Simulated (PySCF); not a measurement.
The PySCF input:
```python
from pyscf import gto, scf

mol = gto.M(
    atom='''
C    -0.15895887   -1.79696753    0.01837023
C    -0.04522191   -0.51121592    0.00522611
C     0.07111146    0.80388707   -0.00821806
H    -1.12145639   -2.29501249    0.00644536
H     0.70119490   -2.45587860    0.04212256
N     0.19984310    2.25914776   -0.02309506
''',
    basis='6-31g**',
    spin=1,
    verbose=4,
)

mf = scf.UHF(mol)
mf.kernel()
mo_i, mo_e, stable_i, stable_e = mf.stability(internal=True, external=True, return_status=True, nroots=6, tol=1e-6)
print('internally stable:', stable_i, ' externally stable:', stable_e)
if not stable_i:
    umf = mf.copy()
    umf.scf_summary = {}
    umf.kernel(umf.make_rdm1(mo_i, mf.mo_occ))
```

Question: Give the number of basis functions at the level HF/6-31G** in PySCF.

Answer: 66

Question: Give the dipole moment at the level HF/6-31G**.

Answer: 4.42 D

Question: Predict the Mulliken (on the basis functions themselves) charges in atom order from HF/6-31G**.

Answer: C1 -0.31, C2 0.20, C3 0.14, H4 0.18, H5 0.18, N6 -0.39

The C–N bond is stretched to 1.25 times its starting length. The dipole moment and charges belong to the first SCF solution (-169.02777 hartree), which is internally unstable: following the instability leads to a lower UHF state at -169.03834 hartree.
